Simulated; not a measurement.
`[SiH3]N[CH2][GeH3]` + arsine → `[SiH3][AsH2]` + `N[CH2][GeH3]` at 500 K and 1 bar (ligand exchange at the Si–N bond).

Calculated with an electronic-structure code (gas phase, PBE0-D4/def2-TZVP geometries, no zero-point term in ΔE). CCSD(T)/CBS is the MP2 limit (def2-TZVPP, def2-QZVPP) plus CCSD(T) − MP2 in def2-TZVPP, frozen cores. For As, Ge outer-core shells are correlated without core-valence functions, which leaves a few kJ/mol of doubt a bond. Scalar relativity is left out up to krypton. Each species was taken in one conformer, which may not be the lowest.

```csv
species,CCSD(T)/CBS energy (Eh),H − E (kJ/mol),S (J/(mol·K))
`[SiH3]N[CH2][GeH3]`,-2463.35379,295.2,444.6
`[AsH3]`,-2236.79077,76.6,245.1
`[SiH3][AsH2]`,-2527.08228,138.1,337.6
`N[CH2][GeH3]`,-2173.05667,242.3,362.2
```

H − E and S are ideal-gas, rigid-rotor, harmonic terms from PBE0-D4/def2-TZVP, for one conformer and one mirror image of each species. 1 Eh = 2625.50 kJ/mol, R = 8.31446 J/(mol·K).

Problem. By hand: ΔE, ΔH, ΔS and ΔG.

Solution. ΔE = (-2527.08228) + (-2173.05667) − (-2463.35379) − (-2236.79077) = 0.00561 Eh = 14.7 kJ/mol. Δ(H − E) = 138.1 + 242.3 − 295.2 − 76.6 = 8.6, so ΔH = 23.3 kJ/mol. ΔS = 337.6 + 362.2 − 444.6 − 245.1 = 10.1 J/(mol·K). ΔG = 23.3 − 500 × (10.1)/1000 = 18.2 kJ/mol.

Problem. By hand: the equilibrium constant, and the temperature at which ΔG would vanish if ΔH and ΔS stayed fixed.

Solution. log₁₀ K = −ΔG/(RT ln 10) = -1.9. ΔG = 0 at ΔH/ΔS = 2307 K, though so small a ΔS makes that figure unsure.

The number of gas molecules stays the same, so ΔS is small and ΔH decides. A doubt of 5 kJ/mol in ΔE shifts log₁₀ K by 0.5 here. Other conformers and mirror images would add mixing entropy, several J/(mol·K) or more a flexible species. Modes under 60 cm⁻¹, often nearly free rotors, make the harmonic entropy too high. These are equilibria of isolated gas molecules and say nothing of rates. Largest T1 diagnostic: 0.011 (customary marks: 0.02 for closed shells, 0.045 for open ones).

Wall-clock times of runs on species here (4 to 13 atoms): PBE0-D4/def2-TZVPP single point (4 runs), 0.35 to 4.4 s each on 2 to 4 threads; PBE0-D4/def2-TZVP relaxation (4 runs), 1.4 to 52 s each on 2 to 4 threads; MP2/def2-QZVPP single point (3 runs), 6.5 to 38 s each on 2 to 4 threads; CCSD(T)/def2-TZVPP single point (4 runs), 0.95 s to 5.3 min each on 2 to 4 threads; PBE0-D4/def2-TZVP vibrational analysis (4 runs), 4.7 s to 2.3 min each on 2 to 4 threads; CCSD(T)/def2-QZVPP single point, 2.5 min on 2 threads. They ran on Arm Neoverse V1 or Intel Xeon Platinum 8488C (where recorded). Some hosts were shared, and the program was a development build.
